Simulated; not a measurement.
`[CH3][GaH][SiH2]S` + `C[SeH]` → `[CH3][GaH][Se]C` + `[SiH3]S`  (cleavage of the Ga–Si bond)

Gas-phase electronic energies from the program, PBE0-D4/def2-TZVP geometries. CBS: MP2 limit from def2 TZ/QZ plus the TZ coupled-cluster correction, frozen cores. DFT in def2-TZVPP. B3LYP here is the variant with VWN-RPA as its local correlation; programs differ in this. For Ga, Se outer-core shells are correlated without core-valence functions, which leaves a few kJ/mol of doubt a bond. Scalar relativity is left out up to krypton. One conformer a species, not always the lowest. Close contacts that the SMILES don't draw, and that count in the energies: S···Ga 2.84 Å in `[CH3][GaH][SiH2]S`.

Question: Is it downhill or uphill in electronic energy at CCSD(T)/CBS, and by how much? (Estimate.)

Answer: the program gave: Downhill: ΔE = -24.7 kcal/mol.

Question: What do these levels give: PBE-D4, ωB97M-V, B2PLYP, PBE0, B3LYP, HF/def2-TZVPP, MP2/def2-TZVPP, CCSD/def2-TZVPP, CCSD(T)/def2-TZVPP, HF/def2-QZVPP, HF/CBS(def2), CCSD/CBS(def2)? (Best estimate.)

Answer: The calculation gave: PBE-D4 -20.3, ωB97M-V -23.8, B2PLYP -25.3, PBE0 -22.4, B3LYP -24.7, HF/def2-TZVPP -30.8, MP2/def2-TZVPP -25.9, CCSD/def2-TZVPP -25.1, CCSD(T)/def2-TZVPP -24.3, HF/def2-QZVPP -30.9, HF/CBS(def2) -30.9, CCSD/CBS(def2) -25.5 kcal/mol.

Largest T1 diagnostic among the species: 0.013.

In def2-TZVPP, CCSD(T) changes the Hartree–Fock value by +6.5 kcal/mol (the triples alone add +0.8 kcal/mol) and MP2 changes it by +4.9 kcal/mol. From PBE to PBE0 (25 % exact exchange), in def2-TZVPP and without D4, ΔE moves by −1.7 kcal/mol.

Wall-clock times of runs on species here (6 to 11 atoms): PBE-D4/def2-TZVPP single point (4 runs), 1.5 to 3.3 s each; B97M-V/def2-TZVPP single point (3 runs), 4.8 to 14 s each; PBE0-D4/def2-TZVP relaxation (4 runs), 7.5 to 48 s each; CCSD(T)/def2-TZVPP single point (4 runs), 8 s to 5.4 min each. They ran on 2 to 4 threads of Arm Neoverse V2 (where recorded). Some hosts were shared, and the program was a development build.
